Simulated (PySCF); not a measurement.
The PySCF input, a single point on SeF4 in a square-pyramidal geometry (not the seesaw shape of its ground state):
```python
from pyscf import gto, scf, dft
import numpy

mol = gto.M(
    atom='''
Se   -0.00203224    0.00254110    0.35944284
F     0.96817789    1.31904607   -0.34335275
F     1.32333862   -0.96859697   -0.32517209
F    -0.96433922   -1.32384594   -0.33559484
F    -1.31949995    0.96379711   -0.35377550
''',
    basis='aug-cc-pvdz',
    verbose=4,
)
print('smallest overlap eigenvalue', numpy.linalg.eigvalsh(mol.intor('int1e_ovlp'))[0])

mf = dft.RKS(mol)
mf.xc = 'lda,vwn'
mf = mf.density_fit(auxbasis='def2-universal-jkfit')
mf.kernel()
```

Question: What HOMO-LUMO gap does DF-SVWN5/aug-cc-pVDZ (PySCF) give?

Answer: 5.33 eV

Question: Predict the number of basis functions from DF-SVWN5/aug-cc-pVDZ.

Answer: 128

Question: What is the computed Mulliken (on the basis functions themselves) charges in atom order (DF-SVWN5/aug-cc-pVDZ)?

Answer: Se1 1.60, F2 -0.40, F3 -0.40, F4 -0.40, F5 -0.40

Question: What total energy does DF-SVWN5/aug-cc-pVDZ give?

Answer: -2795.0060 Eh

Question: What is the computed dipole moment (DF-SVWN5/aug-cc-pVDZ)?

Answer: 2.51 D

Question: Give the nuclear repulsion energy at the level DF-SVWN5/aug-cc-pVDZ.

Answer: 464.1244 Eh
